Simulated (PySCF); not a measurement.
**Ions at one geometry of [Pb(NC)2]2+**

PySCF 2.14.0, RKS PBE0, Pb def2-SVP with ECP60, N def2-SVP, C def2-SVP; non-relativistic Hamiltonian with scalar-relativistic core potentials where named; density fitting; no spin-orbit coupling; singlets restricted, open shells unrestricted. The geometry is relaxed for charge +2, singlet, vacuum:

```xyz
5

Pb    0.0000    0.0000   -0.6628
N     1.9585    0.0000    0.6243
C     2.8799    0.0000    1.3543
N    -1.9585    0.0000    0.6243
C    -2.8799    0.0000    1.3543
```

Energies count from the relaxed state; an electron taken off or put on is at rest in vacuum. Charges and spins are Mulliken's.

| state | energy (eV) | spin squared | charge on Pb1 (e) | spin on Pb1 (e) | dipole about the centre of mass (D) |
| --- | --- | --- | --- | --- | --- |
| charge +2, singlet, vacuum | 0.00 | 0.00 | 1.59 | 0.00 | 3.16 |
| charge +1, doublet, vacuum | -16.54 | 0.76 | 1.32 | 0.02 | 1.52 |

Task: What does the state charge +3, doublet, vacuum give?

Result: energy (eV) 20.13, spin squared 1.61, charge on Pb1 (e) 1.87, spin on Pb1 (e) -0.27, dipole about the centre of mass (D) 8.06.

With an electron taken off (doublet) the charges change, summed by element, by Pb +0.28 e, N +0.17 e, C +0.55 e. The vertical ionisation energy is 20.13 eV, against −ε(HOMO) = 19.49 eV of the relaxed state. The level lies 0.6 eV too high, as is usual for semilocal functionals and global hybrids, which keep a self-interaction error.

With an electron put on (doublet) the charges change, summed by element, by Pb -0.27 e, N -0.19 e, C -0.54 e. The vertical electron affinity is 16.54 eV, against −ε(LUMO) = 18.46 eV of the relaxed state.

Open shells may have lower solutions than those found. Spin squared well over S(S+1) tells of spin contamination.

The gap of the closed shell is small, and it wasn't tested for a lower spin-broken solution at this geometry.

Run times: 4 timed runs behind this (inputs of 5 atoms) took 2.8 to 91 s of wall time each, on 2 threads of Arm Neoverse N1. The hosts were shared with other jobs, which can slow a run.
